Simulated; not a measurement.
Values are calculated unless marked as measured or tabulated.
The table gives one normalised radial function P(r) = r R(r) of Po68+ in [He] 2s2 2p5 3s2 3p4 3d1 (r in bohr). Code: a radial shooting solver on a logarithmic mesh with Libxc functionals. Model: scalar-relativistic Kohn-Sham, BLYP, spin-polarised, spherical densities, point nucleus; open shells are filled with parallel spins first (spin-orbit coupling, left out, can overturn this in heavy ions).

| r | P |
|---|---|
| 0.001745 | 0.6843 |
| 0.001936 | 0.7281 |
| 0.002165 | 0.7763 |
| 0.002403 | 0.8217 |
| 0.002688 | 0.8706 |
| 0.002982 | 0.9152 |
| 0.003309 | 0.9584 |
| 0.003701 | 1.0020 |
| 0.004107 | 1.0386 |
| 0.004593 | 1.0721 |
| 0.005097 | 1.0962 |
| 0.005656 | 1.1115 |
| 0.006326 | 1.1157 |
| 0.007019 | 1.1058 |
| 0.007851 | 1.0775 |
| 0.008711 | 1.0319 |
| 0.009666 | 0.9652 |
| 0.01081 | 0.8668 |
| 0.012 | 0.7485 |
| 0.01342 | 0.5903 |
| 0.01489 | 0.4140 |
| 0.01652 | 0.2098 |
| 0.01848 | -0.0386 |
| 0.0205 | -0.2914 |
| 0.02275 | -0.5586 |
| 0.02545 | -0.8517 |
| 0.02824 | -1.1155 |
| 0.03158 | -1.3722 |
| 0.03505 | -1.5660 |
| 0.03889 | -1.6965 |
| 0.04349 | -1.7433 |
| 0.04826 | -1.6804 |
| 0.05398 | -1.4817 |
| 0.0599 | -1.1691 |
| 0.06646 | -0.7371 |
| 0.07434 | -0.1575 |
| 0.08249 | 0.4545 |
| 0.09226 | 1.1421 |
| 0.1024 | 1.7509 |
| 0.1136 | 2.2736 |
| 0.1271 | 2.6811 |
| 0.141 | 2.8754 |
| 0.1577 | 2.8682 |
| 0.175 | 2.6730 |
| 0.1942 | 2.3339 |
| 0.2172 | 1.8712 |
| 0.241 | 1.4166 |
| 0.2695 | 0.9650 |
| 0.2991 | 0.6210 |
| 0.3318 | 0.3658 |
| 0.3712 | 0.1857 |
| 0.4118 | 0.0888 |
| 0.4606 | 0.0353 |
| 0.5111 | 0.0132 |

Which n and l does it have? It may be an empty orbital.

Answer. n = 3, l = 0: the number of nodes gives n - l - 1 = 2, the rise at small r (about r^(l+1), flatter next to the nucleus through relativity) gives l, and the extent must fit the shell. The curve is that of 3s up; the table hardly tells the two spins apart. 3s up: eigenvalue -8992.0 eV, 2 radial nodes at r = 0.0182, 0.0764 bohr, <r> = 0.157 bohr, 90 % of the charge inside 0.228 bohr.

The run behind this took 0.15 s of wall time on one thread (processor not recorded).
